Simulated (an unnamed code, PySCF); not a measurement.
Reaction R1 → P1 + P2, each structure at its B3LYP-D3(BJ)/def2-TZVP stationary point, reached from a drawn start (curvature not checked).
R1, ClH5OSi (SMILES O.[SiH3]Cl) (charge 0, multiplicity 1):
| atom | x (Å) | y (Å) | z (Å) |
|---|---|---|---|
| Si | -0.0249 | -0.0500 | 1.0455 |
| Cl | 0.0818 | -0.1310 | 3.1292 |
| H | 1.3705 | -0.0371 | 0.5716 |
| H | -0.7390 | 1.1951 | 0.7201 |
| H | -0.7494 | -1.2595 | 0.6240 |
| O | -0.2410 | 0.0672 | -1.7451 |
| H | 0.1152 | 0.8738 | -2.1331 |
| H | 0.1868 | -0.6585 | -2.2123 |
P1: HCl (SMILES Cl), charge 0, multiplicity 1.
P2: H4OSi (SMILES O[SiH3]), charge 0, multiplicity 1.

P less R. No zero-point or thermal terms. One arrangement of each flexible species, with no search for the lowest. No counterpoise correction.

Frozen-core correlation throughout.

Run with the unnamed code with Gaussian orbitals; PySCF for the D3/D4 terms. No computed number here is a measurement.

```json
[
 {"level": "BLYP-D3(BJ)/def2-TZVPPD", "reaction energy (kcal/mol)": "6.31"},
 {"level": "PBE0/def2-TZVPPD", "reaction energy (kcal/mol)": "7.06"},
 {"level": "PBE0-D4/def2-TZVPPD", "reaction energy (kcal/mol)": "8.00"},
 {"level": "BHLYP-D3(BJ)/def2-TZVPPD", "reaction energy (kcal/mol)": "6.24"},
 {"level": "CAM-B3LYP-D4/def2-TZVPPD", "reaction energy (kcal/mol)": "5.31"},
 {"level": "B2PLYP-D3(BJ)/def2-TZVPPD", "reaction energy (kcal/mol)": "6.16"},
 {"level": "MP2/aug-cc-pV(D+d)Z", "reaction energy (kcal/mol)": "…"},
 {"level": "CCSD/aug-cc-pV(T+d)Z", "reaction energy (kcal/mol)": "…"},
 {"level": "CCSD(T)/aug-cc-pV(D+d)Z", "reaction energy (kcal/mol)": "…"}
]
```

Task: Some entries are withheld; supply them.

Result: 
- MP2/aug-cc-pV(D+d)Z, reaction energy (kcal/mol): 8.83
- CCSD/aug-cc-pV(T+d)Z, reaction energy (kcal/mol): 5.03
- CCSD(T)/aug-cc-pV(D+d)Z, reaction energy (kcal/mol): 8.03
